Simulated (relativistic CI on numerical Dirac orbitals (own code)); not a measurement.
## Slater and spin-orbit integrals, Ra²²⁺

Calculated at this level of theory: Dirac-Coulomb-Breit CI, KLI orbitals optimised for each configuration, model QED (radiative potential, 1s self-energy scaled to tabulated hydrogen-like ionisation energies), unscaled Slater integrals (own radial code, finite nucleus).

Slater integrals F^k, G^k are unscaled and averaged over j, outside the closed core [Kr] 4d10; ζ comes from projecting the Hamiltonian with its Breit term on Σ l·s of the shell.

- 4f¹⁴5s²5p⁴: F^2(5p,5p) = 141860, ζ(5p) = 261020 cm⁻¹; <r>(5p) = 0.7464, <r^2>(5p) = 0.6224 (bohr units).
- 4f¹⁴5s5p⁵: G^1(5s,5p) = 182820, ζ(5p) = 260110 cm⁻¹; <r>(5s) = 0.6878, <r^2>(5s) = 0.5268, <r>(5p) = 0.7462, <r^2>(5p) = 0.6221 (bohr units).
- 4f¹⁴5s²5p³5d: F^2(5p,5p) = 141920, ζ(5p) = 261850, F^2(5p,5d) = 132200, G^1(5p,5d) = 164320, G^3(5p,5d) = 105010, ζ(5d) = 27524 cm⁻¹; <r>(5p) = 0.7459, <r^2>(5p) = 0.6216, <r>(5d) = 0.8232, <r^2>(5d) = 0.7602 (bohr units).

Averages of the first 10 configurations, taken without configuration mixing, which lowers the lowest level and can move excited configurations by several eV; other configurations of the list can lie among them:

| Configuration | Parity | States | Average energy above the lowest level (eV) |
| --- | --- | --- | --- |
| 4f¹⁴5s²5p⁴ | even | 15 | 34.3 |
| 4f¹⁴5s5p⁵ | odd | 12 | 130.1 |
| 4f¹⁴5s²5p³5d | odd | 200 | 147.5 |
| 4f¹⁴5p⁶ | even | 1 | 232.2 |
| 4f¹⁴5s5p⁴5d | even | 300 | 240.7 |
| 4f¹⁴5s²5p³5f | even | 280 | 262.4 |
| 4f¹³5s²5p⁵ | even | 84 | 198.3 |
| 4f¹⁴5s5p⁴5f | odd | 420 | 356.1 |
| 4f¹⁴5s²5p³5g | odd | 360 | 356.2 |
| 4f¹⁴5p⁵5d | odd | 60 | 340.2 |

Time and hardware: the calculation behind this took 1.1 s on one thread of Arm Neoverse V1. The host was shared with other jobs, which can slow a run.
